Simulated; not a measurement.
Born–Oppenheimer molecular dynamics of BFH₄SSi (8 atoms, charge 0, multiplicity 1). It starts at the highest image of a converged band. Of that band: A structure lower than the first end lies on the path between it and the top, so the climb from that side starts below the end, which may itself be a saddle point or a shallow side well. A vibrational analysis at the climbing image gives one clearly imaginary mode, 406i cm⁻¹: a first-order saddle point.

Theory: RKS PBE-D4/6-31G* in the program.

```
ensemble                      : NVE (velocity Verlet)
time step                     : 0.5 fs
steps asked                   : 200
starting velocities drawn for : 300 K
seed                          : 7006
```

First frame:

```xyz
8
Properties=species:S:1:pos:R:3
F -1.523 -1.437 0.512
B -0.883 -0.331 0.926
Si 0.640 0.440 0.002
S 1.595 -0.177 -1.822
H -1.294 0.316 1.860
H -0.906 0.850 -0.259
H 1.167 1.779 0.398
H 1.296 -1.497 -1.672
```

(1) How far do the bonds stretch over the last three quarters of this one trajectory? (Pairs bonded in most of those frames.)

Results:

(1) 
| bond | mean (Å) | spread (Å) | shortest | longest |
| --- | --- | --- | --- | --- |
| F1–B2 | 1.361 | 0.024 | 1.31 | 1.40 |
| B2–Si3 | 2.009 | 0.038 | 1.96 | 2.08 |
| B2–H5 | 1.215 | 0.032 | 1.16 | 1.27 |
| B2–H6 | 1.331 | 0.037 | 1.26 | 1.41 |
| Si3–S4 | 2.153 | 0.028 | 2.11 | 2.19 |
| Si3–H7 | 1.508 | 0.018 | 1.48 | 1.54 |
| S4–H8 | 1.363 | 0.020 | 1.33 | 1.39 |

Mean temperature of the second half: 189 K. The conserved energy stayed within 0.1 meV per atom of its start (net change 0.049 meV per atom), so the integration is sound. A run of 0.1 ps of so small a system gives no equilibrium averages. The orbitals stay closed-shell, which can raise the energy where a bond breaks towards radicals; this wasn't checked here.

Time of the run: 12 min on 1 thread of Arm Neoverse N1, on a shared host, peak memory 0.15 GiB.
